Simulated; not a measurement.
Results of a calculation; reference values are marked as such.
Task: The mean radii <r> (bohr) of the occupied orbitals of an atom or ion are listed with their occupations. Level of theory: Dirac Kohn-Sham, relativistic LDA (MacDonald-Vosko exchange, VWN5 correlation), spin-unpolarised, spherical densities, finite nucleus; Fermi nuclear charge, rms radius of each element as measured or else 0.836 A^(1/3) + 0.57 fm (a radial shooting solver on a logarithmic mesh with Libxc functionals).

| orbital | occ. | <r> |
|---|---|---|
| 1s1/2 | 2 | 0.01464 |
| 2s1/2 | 2 | 0.06030 |
| 2p1/2 | 2 | 0.04908 |
| 2p3/2 | 4 | 0.05847 |
| 3s1/2 | 2 | 0.1491 |
| 3p1/2 | 2 | 0.1393 |
| 3p3/2 | 4 | 0.1538 |
| 3d3/2 | 1 | 0.1311 |

Name the element and its charge. Open shells, if any, fill j = l - 1/2 first.

Result: Z = 88, radium, charge +69: Ra69+ in [Ar] 3d1. The 1s radius gives Z: for a bare nucleus <r> = (2 gamma + 1)/(2Z) with gamma = sqrt(1 - (Z/c)^2), 0.01439 bohr for Z = 88, and screening makes it slightly larger (0.01464 here). The occupations add up to 19, and the charge is Z minus that.

The calculation behind this took 0.1 s of wall time on one thread (processor not recorded).
